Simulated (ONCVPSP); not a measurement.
# Hardness and transferability of assorted potentials

Generated with ld1.x 7.5 (TM, RRKJ, ultrasoft, PAW), atompaw 4.2 or ONCVPSP 4.0.1. The cutoff is in Ry: for ld1.x and atompaw files where the sum of valence levels is converged to 10 mRy in a Bessel basis, for ONCV files where the hardest occupied wave has 1 mHa per electron of residual kinetic energy. The error is the largest all-electron minus pseudo excitation energy over each file’s own four to seven test configurations (ionisations up to +4, promotions, holes and added fractions of an electron), all of which were solved. The labels leave out finer settings (local radius, basis sizes, second energies), which also bear on the numbers. Spin-polarised tests are not counted. The rows are a selection from randomly drawn settings: files with unsolved tests, undetermined cutoffs or missed reference levels are left out.

A true bound ghost makes a file unfit for plane-wave use even where its test errors are small: the radial tests pick states by their node count and pass the ghost by.

| element | potential | cutoff (Ry) | largest error (meV) | bound ghosts |
| --- | --- | --- | --- | --- |
| N | ONCV, PBE, non-relativistic, rc 1.00/2.15/1.65 (spd), local s, core correction no, reference 2s1 2p4, qcut 7.2/5.4/4.9, projectors 0/2/3 | 50 | +4816 | d |
| Zn | ONCV, LDA (Perdew-Zunger), scalar-relativistic, rc 0.95/0.90/1.15 (spd), local smoothed, core correction no, reference 3s2 3p6 3d10 4s1.5, qcut 16.3/18.8/11.9, projectors 2/2/3 | 162 | +3.9 | none |
| Ga | ONCV, PBE, scalar-relativistic, rc 1.20/0.65/0.65 (spd), local d, core correction yes, reference 3s2 3p6 3d10 4s1, qcut 7.9/14.1/25.5, projectors 2/3/0 | 458 | +15 | p |
| Zr | ONCV, PBE, scalar-relativistic, rc 2.05/2.15/1.90 (spd), local smoothed, core correction no, reference 4s2 4p6 4d2 5s2, qcut 6.1/7.1/5.6, projectors 2/2/3 | 28 | -10 | none |
| Th | ONCV, PBE, scalar-relativistic, rc 2.65/2.20/3.55/3.35 (spdf), local smoothed, core correction no, reference 6s2 6p6 6d2.5 7s1.5, qcut 4.4/3.9/4.9/3.2, projectors 2/2/2/2 | 33 | -6.6 | none |

(1) Fill in the row for Tc: ONCV, PBE, scalar-relativistic, rc 1.80/1.90/1.90 (spd), local smoothed, core correction no, reference 4s2 4p6 4d6 5s1, qcut 5.3/9.2/6.6, projectors 2/2/2.

(2) Fill in the row for Ti: ONCV, PBE, scalar-relativistic, rc 1.70/1.05/1.55 (spd), local smoothed, core correction yes, reference 3s2 3p6 3d2 4s2, qcut 7.3/9/9.2, projectors 2/2/2.

(3) Fill in the row for O: ONCV, PBEsol, scalar-relativistic, rc 0.85/1.05/1.05 (spd), local smoothed, core correction yes, reference 2s2 2p2, qcut 6.8/11.9/9.3, projectors 2/2/2.

Answers

(1) cutoff 44 Ry, largest error +1.9 meV, bound ghosts: none.

(2) cutoff 67 Ry, largest error +23 meV, bound ghosts: none.

(3) cutoff 362 Ry, largest error +204 meV, bound ghosts: none.

Timing: 8 timed runs behind this took 3.5 to 6.5 s of wall time each (median 5.5 s), on one thread (processor not recorded).
